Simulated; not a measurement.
# C2H8GaN: which of these isomers lies lowest?

3 of its isomers, all singlets with charge 0: A = `[CH3][Ga]([CH3])[NH2]`; B = `C[N](C)[GaH2]`; C = `C[CH2][GaH][NH2]`.

Shapes, held fixed at every level: PBE0-D4/def2-TZVP. Flexible molecules stand in one conformer, not always the lowest. Programs: an electronic-structure code.

A:

```xyz
12

C    -0.4966    1.7951   -0.3831
Ga   -0.0788   -0.0979   -0.0520
C     1.4423   -0.7830    0.9894
N    -1.2068   -1.3332   -0.7791
H    -1.3899    1.9103   -0.9990
H    -0.6593    2.3233    0.5599
H     0.3361    2.2901   -0.8892
H     1.4143   -0.3972    2.0116
H     1.4434   -1.8733    1.0341
H     2.3877   -0.4567    0.5484
H    -2.0172   -1.1049   -1.3294
H    -1.0982   -2.3280   -0.6775
```

B:

```xyz
12

C    -0.1585    1.3127   -0.4632
N    -0.0288   -0.0562   -0.0359
C     0.7326   -0.1933    1.1784
Ga   -0.7510   -1.4643   -0.9357
H    -0.7404    1.3772   -1.3847
H    -0.6615    1.9275    0.2977
H     0.8232    1.7721   -0.6506
H     0.2684    0.3562    2.0106
H     1.7530    0.2007    1.0622
H     0.8095   -1.2424    1.4709
H    -1.5440   -1.1147   -2.2345
H    -0.5024   -2.8754   -0.3152
```

C:

```xyz
12

C    -1.3724   -0.7499   -0.0882
C    -0.0376   -1.0414    0.5879
Ga    1.3387    0.3432    0.3142
N     0.8719    1.7758   -0.7070
H    -1.2623   -0.6502   -1.1715
H    -1.8141    0.1816    0.2764
H    -2.1037   -1.5445    0.0896
H    -0.1712   -1.1705    1.6677
H     0.3738   -1.9939    0.2357
H     2.8005    0.3550    0.8771
H     1.4860    2.5437   -0.9175
H    -0.0326    1.8961   -1.1304
```

Electronic energies in kJ/mol, without zero-point or thermal terms.

Question: From chemical knowledge, estimate the order of stability.

Answer: A < C < B in rising energy, over a span of 132 kJ/mol, by CCSD(T)/def2-TZVPP. All levels agree on that. The B − A difference spans +94.1 to +132.6 kJ/mol over the levels. Relativity is left out for Ga. Outer-core shells of Ga are correlated in most correlated rows, in sets that cover them unevenly.

```tsv
level	kind	B − A	C − A
r2SCAN-D4/def2-TZVPP	meta-GGA	+130.0	+47.3
B3LYP-D4/def2-TZVPP	global hybrid	+122.9	+44.9
BHLYP-D4/def2-TZVPP	global hybrid	+125.6	+44.8
r2SCAN0-D4/def2-TZVPP	global hybrid	+132.6	+47.2
wB97M-V/def2-TZVPP	range-separated hybrid	+131.2	+46.2
CCSD(T)/def2-SVP	coupled cluster or CI	+94.1	+34.8
CCSD/def2-SVP	coupled cluster or CI	+96.6	+35.2
CCSD(T)/def2-TZVPP	coupled cluster or CI	+131.8	+48.6
```

Run times: 24 timed runs behind this (inputs of 12 atoms) needed 3.3 s to 3.8 min of wall time each (median 7 s), on 4 threads of Arm Neoverse V1 (where recorded). Of these: BHLYP-D4/def2-TZVPP single point (3 runs), 3.3 to 3.5 s each; B3LYP-D4/def2-TZVPP single point (3 runs), 4.9 to 5.5 s each; r2SCAN0-D4/def2-TZVPP single point (3 runs), 5.5 to 6 s each; CCSD(T)/def2-SVP single point (3 runs), 8 to 8.5 s each; PBE0-D4/def2-TZVP vibrational analysis (3 runs), 2.8 to 3 min each; CCSD(T)/def2-TZVPP single point (3 runs), 3.2 to 3.8 min each. Each time covers all that its run computed. Some hosts were shared, so the times are rough. The program was a development build.
